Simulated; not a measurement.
Two isomers of C3H10AlB: A = `B[CH2][Al]([CH3])[CH3]`, B = `[BH2][Al]([CH3])[CH2]C`.

Program: an electronic-structure code. Geometries: PBE0-D4/def2-TZVP. ΔE: electronic, gas phase. CCSD(T)/CBS is the MP2 limit (def2-TZVPP, def2-QZVPP) plus CCSD(T) − MP2 in def2-TZVPP, frozen cores. DFT in def2-TZVPP. B3LYP here is the variant with VWN-RPA as its local correlation; programs differ in this. One conformer a species, not always the lowest.

A:

Z-matrix (Å, degrees):
```
C
Al 1 2.003
B 1 1.502 2 100.8
H 1 1.093 2 102.2 3 122.2
H 1 1.095 2 100.8 3 -121.1
C 2 1.949 1 119.2 3 83.4
C 2 1.950 1 117.6 3 -100.0
H 3 1.202 1 120.9 2 -85.7
H 3 1.202 1 120.8 2 88.1
H 6 1.093 2 113.0 1 11.9
H 6 1.097 2 109.6 1 -107.4
H 6 1.094 2 112.2 1 134.7
H 7 1.097 2 110.4 1 -74.3
H 7 1.093 2 112.9 1 166.0
H 7 1.094 2 111.5 1 43.8
```

B:

Z-matrix (Å, degrees):
```
C
Al 1 1.965
H 1 1.097 2 110.0
H 1 1.094 2 112.5 3 119.4
H 1 1.094 2 112.5 3 -118.3
C 2 1.971 1 118.8 3 -103.6
B 2 2.127 1 120.6 3 75.6
C 6 1.527 2 117.3 1 177.6
H 6 1.099 2 107.1 1 53.1
H 6 1.099 2 107.0 1 -58.0
H 7 1.202 2 123.4 1 91.2
H 7 1.202 2 123.3 1 -88.9
H 8 1.094 6 111.6 2 59.5
H 8 1.095 6 112.5 2 179.9
H 8 1.094 6 111.7 2 -59.8
```

Q: Which is lower in electronic energy at CCSD(T)/CBS, and by how much? (Best estimate.)

A: Computed: A, by 140.9 kJ/mol.

Q: Give E(B) − E(A) in kJ/mol with B3LYP-D4, r2SCAN-D4, HF/def2-TZVPP, ωB97M-V, B3LYP, PBE-D4, CCSD/def2-TZVPP. (Estimate.)

A: the program gave: B3LYP-D4 141.9, r2SCAN-D4 150.7, HF/def2-TZVPP 122.9, ωB97M-V 147.9, B3LYP 140.2, PBE-D4 143.1, CCSD/def2-TZVPP 135.3. None reverses the order clearly.

Largest T1 diagnostic: 0.011.

In def2-TZVPP, CCSD(T) changes the Hartree–Fock value by +16.2 kJ/mol (the triples alone add +3.8 kJ/mol) and MP2 changes it by +27.1 kJ/mol.

Wall-clock times of runs on species here (15 atoms): PBE-D4/def2-TZVPP single point (2 runs), 3.3 to 3.6 s each; PBE0-D4/def2-TZVPP single point (2 runs), 3.7 to 4.1 s each; B3LYP-D4/def2-TZVPP single point (2 runs), 6.5 to 7 s each; wB97M-V/def2-TZVPP single point (2 runs), 16 to 17 s each; PBE0-D4/def2-TZVP relaxation (2 runs), 60 s to 1.9 min each; CCSD(T)/def2-TZVPP single point (2 runs), 16 min each. They ran on 4 threads of Arm Neoverse V1. The hosts were shared, so the times are rough. The program was a development build.
